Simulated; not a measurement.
`[F][GeH2][GeH3]` + `BOC(C)=O` → `CC(=O)[O][GeH3]` + `[BH2][GeH2][F]`  (redistribution)

Program: an electronic-structure code. Geometries: PBE0-D4/def2-TZVP. ΔE: electronic, gas phase. CCSD(T)/CBS adds triple-zeta CCSD(T) − MP2 to the extrapolated MP2 energy (def2 sets, frozen cores). DFT in def2-TZVPP. For Ge outer-core shells are correlated without core-valence functions, which leaves a few kJ/mol of doubt a bond. Scalar relativity is left out up to krypton.

(1) Is it downhill or uphill in electronic energy at CCSD(T)/CBS, and by how much? (Best estimate.)

(2) What do these levels give: BLYP-D4, CAM-B3LYP, RPA@PBE/def2-TZVPP, HF/def2-SVP, CCSD(T)/def2-SVP, MP2/CBS(def2)? (Estimate.)

Largest T1 diagnostic among the species: 0.015.

## Answers

(1) Computed: Uphill: ΔE = +113.0 kJ/mol.

(2) The program gave: BLYP-D4 119.8, CAM-B3LYP 120.2, RPA@PBE/def2-TZVPP 107.2, HF/def2-SVP 116.4, CCSD(T)/def2-SVP 124.7, MP2/CBS(def2) 113.7 kJ/mol.

Leaving LDA and LC-ωPBE aside and taking each functional with its dispersion term where it has one, the values, not all of them listed here, spread over 11.8 kJ/mol, from B97M-V to PBE-D4. LDA lies +6.5 kJ/mol from PBE without D4. At CCSD(T), def2-SVP lies +11.6 kJ/mol from the extrapolated value and def2-TZVPP −1.7 kJ/mol. From BLYP to BHLYP (50 % exact exchange), in def2-TZVPP and without D4, ΔE moves by −3.7 kJ/mol.

Wall times of runs on species here (7 to 11 atoms): BLYP-D4/def2-TZVPP single point (4 runs), 1.2 to 2.2 s each; PBE0-D4/def2-TZVPP single point (4 runs), 1.8 to 3.6 s each; B97M-V/def2-TZVPP single point (4 runs), 5 to 11 s each; PBE0-D4/def2-TZVP vibrational analysis (4 runs), 56 s to 3.2 min each. They ran on 2 to 4 threads of Arm Neoverse V1 or Arm Neoverse V2. The hosts were shared with other jobs. The program was a development build.
